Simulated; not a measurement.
Relaxation of CH$_{7}$BFN (11 atoms, charge 0, multiplicity 1), to a largest force component of 0.03 eV/Å in at most 50 steps.

These are results of an electronic-structure code, RHF/def2-SVP, not measurements.

```xyz
11
Properties=species:S:1:pos:R:3
B 0.062 -0.450 -0.510
N -0.043 -0.064 2.206
H -0.883 -0.038 2.758
H 0.706 0.301 2.767
H 1.007 0.253 -0.738
C -1.409 -0.061 -0.909
H -2.152 -0.784 -0.568
H -1.661 0.927 -0.517
H -1.476 0.009 -1.999
F 0.323 -1.663 -0.040
H 0.168 -1.047 1.993
```

Where does it end, and by what steps?

The run converged. The force dipped under the threshold on the way, but the program's further checks kept it going. After 20 steps the energy has fallen by 0.471 eV; H4 moved furthest, 1.19 Å. Joined: B1–N2 (2.75 → 1.70 Å).

```
step  energy less start (eV)  largest force component (eV/Å)  accepted
   0                  0.0000                           1.034       yes
   1                 -0.0506                           1.008       yes
   2                 -0.0263                           1.839        no
   3                 -0.0796                           0.930       yes
   4                 -0.1130                           0.724       yes
   5                 -0.1558                           0.763       yes
   6                 -0.2268                           1.128       yes
   7                 -0.3392                           1.111       yes
   8                 -0.3788                           0.805       yes
   9                 -0.4022                           0.153       yes
  10                 -0.4142                           0.148       yes
  11                 -0.3831                           1.196        no
  12                 -0.4274                           0.098       yes
  13                 -0.4358                           0.328       yes
  14                 -0.4415                           0.515       yes
  15                 -0.4669                           0.180       yes
  16                 -0.4703                           0.039       yes
  17                 -0.4698                           0.187        no
  18                 -0.4697                           0.083        no
  19                 -0.4706                           0.015       yes
  20                 -0.4709                           0.014       yes
```

```xyz
11
Properties=species:S:1:pos:R:3
B 0.032 -0.503 0.006
N -0.064 -0.307 1.692
H -0.886 -0.765 2.053
H -0.092 0.664 1.959
H 1.064 0.087 -0.281
C -1.324 0.098 -0.620
H -2.221 -0.418 -0.257
H -1.449 1.169 -0.425
H -1.308 -0.023 -1.707
F 0.145 -1.887 -0.093
H 0.744 -0.734 2.117
```

Whether the end is a true minimum wasn't checked by a vibrational analysis.

The run took 37 s on 1 thread of Arm Neoverse V2, on a shared host, peak memory 0.16 GiB.
